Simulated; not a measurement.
Reaction (ligand exchange at a B–C bond): `C#CCBCC` + H₂S → `CCBS` + `C#CC`

Isolated molecules relaxed with PBE0-D4/def2-TZVP; ΔE leaves out vibrations. CCSD(T)/CBS adds triple-zeta CCSD(T) − MP2 to the extrapolated MP2 energy (def2 sets, frozen cores). This one scheme is used for every species. Functionals use def2-TZVPP. B3LYP here is the variant with VWN-RPA as its local correlation; programs differ in this. Each species was taken in one conformer, which may not be the lowest.

| level | ΔE (eV) |
| --- | --- |
| r2SCAN-D4 | -0.97 |
| B3LYP-D4 | -0.96 |
| ωB97X-V | -0.94 |
| B2PLYP | -1.00 |
| PBE0 | -1.00 |
| MP2/def2-TZVPP | -0.94 |
| HF/CBS(def2) | -0.99 |
| CCSD/CBS(def2) | -0.94 |

Problem. What does CCSD(T)/CBS give? (An estimate is asked.)

Solution. The program gave: -0.94 eV. The listed levels differ from it by -0.03, -0.02, 0.00, -0.06, -0.06, 0.00, -0.05, 0.00 eV.

Largest T1 diagnostic among the species: 0.012.

The D4 term adds +0.06 eV with B3LYP and +0.04 eV with PBE0; it sums over pairs of atoms, weighted by their polarisabilities, and B3LYP, whose exchange is more repulsive, gets the larger term. In def2-TZVPP, CCSD(T) changes the Hartree–Fock value by +0.06 eV (the triples alone add −0.00 eV) and MP2 changes it by +0.06 eV.

CCSD(T)/CBS has its own doubt, a few kJ/mol and more with outer-core shells, so smaller differences from it don't rank the levels.

Wall-clock times of runs on species here (3 to 15 atoms): PBE0-D4/def2-TZVPP single point (4 runs), 0.25 to 16 s each; PBE0-D4/def2-TZVP vibrational analysis (3 runs), 2.9 s to 4.3 min each. They ran on 2 to 4 threads of Arm Neoverse V1 or Intel Xeon at 2.5 GHz (where recorded). Some hosts were shared, so the times are rough. The program was a development build.
